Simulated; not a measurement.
Reaction (cleavage of the Si–B bond): `Cl[SiH2]B1CN1` + `O[SiH2]O` → `O[SiH2]O[SiH2]Cl` + `B1CN1`

Computed with an electronic-structure code on PBE0-D4/def2-TZVP structures; ΔE is electronic, products minus reactants. CCSD(T)/CBS adds triple-zeta CCSD(T) − MP2 to the extrapolated MP2 energy (def2 sets, frozen cores). This one scheme is used for every species. Functionals use def2-TZVPP. HSE06 is defined as in plane-wave codes. Each species was taken in one conformer, which may not be the lowest.

```json
{"level": "B97M-V", "ΔE (kJ/mol)": "-121.6"}
{"level": "HSE06-D4", "ΔE (kJ/mol)": "-111.1"}
{"level": "SCS-MP2/def2-TZVPP", "ΔE (kJ/mol)": "-129.7"}
{"level": "CCSD/CBS(def2)", "ΔE (kJ/mol)": "-127.4"}
```

(1) What does CCSD(T)/CBS give? (Best estimate.)

Largest T1 diagnostic among the species: 0.013.

## Answers

(1) Computed: -124.2 kJ/mol. The listed levels differ from it by 2.6, 13.1, -5.5, -3.2 kJ/mol.

Leaving LDA and LC-ωPBE aside and taking each functional with its dispersion term where it has one, the values, not all of them listed here, spread over 34.6 kJ/mol, from BHLYP-D4 to PBE-D4. LDA lies −6.7 kJ/mol from PBE without D4. At CCSD(T), def2-SVP lies +9.5 kJ/mol from the extrapolated value and def2-TZVPP +2.1 kJ/mol.

CCSD(T)/CBS has its own doubt, a few kJ/mol and more with outer-core shells, so smaller differences from it don't rank the levels.

Wall times of runs on species here (7 to 10 atoms): LC-wPBE/def2-TZVPP single point (3 runs), 0.95 to 2.8 s each; PBE0-D4/def2-TZVP vibrational analysis (4 runs), 27 s to 2.3 min each. They ran on 2 to 4 threads of Arm Neoverse V1 or Intel Xeon Platinum 8581C (where recorded). Some hosts were shared, so the times are rough. The program was a development build.
